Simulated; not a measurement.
ClGe, charge +1, singlet, geometry from GFN2-xTB (a state made from the parent by changing its charge), with bond 2-1 at 2.4 times its length; SC-NEVPT2/cc-pVDZ, CASSCF(4,4).

The input:
Input:
```yaml
crystal:
  periodic: [false, false, false]
  atoms:
    - {symbol: Cl, position_ang: [-0.00000000, -0.00000000, -1.31702698]}
    - {symbol: Ge, position_ang: [0.00000000, 0.00000000, 3.52304716]}
basis:
  gaussian:
    orbitals: cc-pVDZ
total_charge: 1
magnetization: {spin_polarized: false}
correlation: {method: sc_nevpt2, electrons: all, active_space: {window: {electrons: 4, orbitals: 4}}}
```

Task: Predict the main parts of the log of this run.

Result: 
```
Functional definition: HF
524 factors; integrals over basis functions are off by at most 1.5e-4 eV
mean field evaluation 1: about -68956.0390 eV, gradient 3.5e1 eV
mean field evaluation 2: about -68956.0577 eV, gradient 3.5e1 eV
mean field evaluation 4: about -68958.4746 eV, gradient 2.0e1 eV
mean field evaluation 8: about -68958.4747 eV, gradient 2.0e1 eV
mean field evaluation 16: about -68962.6882 eV, gradient 4.4e-4 eV
mean field evaluation 32: about -68961.9172 eV, gradient 2.5e0 eV
mean field evaluation 64: about -68962.6713 eV, gradient 6.5e-1 eV
mean field evaluation 96: about -68961.7407 eV, gradient 4.8e0 eV
mean field evaluation 128: about -68962.5189 eV, gradient 1.2e0 eV
mean field evaluation 160: about -68958.4759 eV, gradient 2.2e-1 eV
mean field evaluation 192: about -68962.5067 eV, gradient 6.5e-1 eV
mean field evaluation 224: about -68962.6868 eV, gradient 3.6e-1 eV
mean field -68962.68820008 eV, -2534.3320467641 hartree, gradient 2.0e-6 eV, S^2 0.000000; 15 other end points of the search recorded, 0 dependent functions left out; unrestricted orbitals would lower it
reference -68962.68820008 eV, -2534.3320467641 hartree; 24, 24 occupied and 21, 21 virtual orbitals, 524 factors
state -68967.18241709 eV, -2534.4972061928 hartree
state -68967.18241709 eV, -2534.4972061928 hartree; corrected -68971.71089039 eV, -2534.6636245172 hartree
state -68967.12963287 eV, -2534.4952664085 hartree
state -68967.12963287 eV, -2534.4952664085 hartree; corrected -68971.69069412 eV, -2534.6628823179 hartree
state -68967.18241709 eV, -2534.4972061928 hartree; corrected -68971.71089039 eV, -2534.6636245172 hartree
2 active orbitals were swapped for others, from the solution at -68967.12961865 eV, -2534.4952658859 hartree to that at -68967.18202856 eV, -2534.4971919144 hartree; typed "places" are swapped only where nearly empty or full, and so, without "given_window_search", are "orbital_numbers", "shells" and a window whose orbitals a file names under [Active]
Total energy: -68971.71089039 eV, -2534.6636245172 hartree
```
